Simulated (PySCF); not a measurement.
Spectroscopy problems

Computed data (PySCF 2.14.0 with density-fitted response routines): GIAO PBE0/pcSseg-1 shieldings, GFN2-xTB structure. Non-relativistic, one conformer, fast rotation and ring inversion assumed for equivalent nuclei, no solvent model.

Scale: 1H (σref 31.72), 13C (σref 186.93) against TMS (reference shieldings calculated alike). Where no couplings were computed, multiplicities follow the n + 1 count of equivalent neighbours, and m marks all less simple cases (inequivalent or close neighbours, rings, F or P nearby). Shifts are as computed. Against solution values, carbons near 30 ppm lie about +3 ppm off and those near 130 ppm about +5 ppm. Of 1211 compounds with measured shifts, 218 miss one by over three times the rms of a fit or turn the order of signals round; such compounds aren't used in these exercises.

(1) C$_{8}$H$_{9}$N. 1H NMR (600 MHz, computed): δ 8.95 (d, 2H), 7.34 (d, 2H), 5.77 (br s, 1H), 5.59 (br s, 1H), 2.29 (s, 3H). 13C{1H} NMR (computed): δ 156.1 (CH), 155.3 (C), 152.7 (C), 124.8 (CH), 122.8 (CH2), 24.2 (CH3). Give a structure.

(2) C$_{8}$H$_{9}$N. 1H NMR (400 MHz, computed): δ 8.88 (d, 2H), 7.28 (d, 2H), 7.06 (m, 1H), 6.52 (d, 1H), 2.14 (d, 3H). 13C{1H} NMR (computed): δ 156.3 (CH), 148.6 (C), 138.0 (CH), 137.0 (CH), 124.5 (CH), 23.2 (CH3). Identify the compound.

## Answers

(1) `C1=C(C(=C)C)C=CN=C1`. Rings plus π bonds: 5 (1 ring in the answer). 6 carbon signals for 8 carbons: some carbons are equivalent by symmetry or fast rotation. Carbon types of the structure: 2 × C, 4 × CH, 1 × CH2, 1 × CH3, which accounts for all hydrogens. δC 156.1: aromatic CH next to a ring nitrogen; the adjacent pyridine-type nitrogen withdraws density from it. δC 152.7: fully substituted alkene carbon; as expected for a trigonal carbon in a double bond. δC 122.8: terminal =CH2 carbon; an sp2 carbon of a C=C bond. δH 8.95: hydrogen on an aromatic CH next to a ring nitrogen; ring current plus the neighbouring ring nitrogen.

This is the structure that produced the data.

(2) SMILES C(/C)=C\c1ccncc1. The formula gives 5 degrees of unsaturation (1 ring in the answer). 6 carbon signals for 8 carbons: some carbons are equivalent by symmetry or fast rotation. Carbon types of the structure: 1 × C, 6 × CH, 1 × CH3, which accounts for all hydrogens. δC 156.3: aromatic CH next to a ring nitrogen; the adjacent pyridine-type nitrogen withdraws density from it. δC 138.0, 137.0: alkene CH; as expected for a trigonal carbon in a double bond. δC 124.5: aromatic CH. δH 8.88: hydrogen on an aromatic CH next to a ring nitrogen; ring current plus the neighbouring ring nitrogen.

The shifts were computed for this structure.

Run times: of two timed runs behind this (PBE0/pcSseg-1 NMR shielding; inputs of 18 atoms), the shorter took 16 s of wall time and the longer 1.9 min, on one thread (processor not recorded).
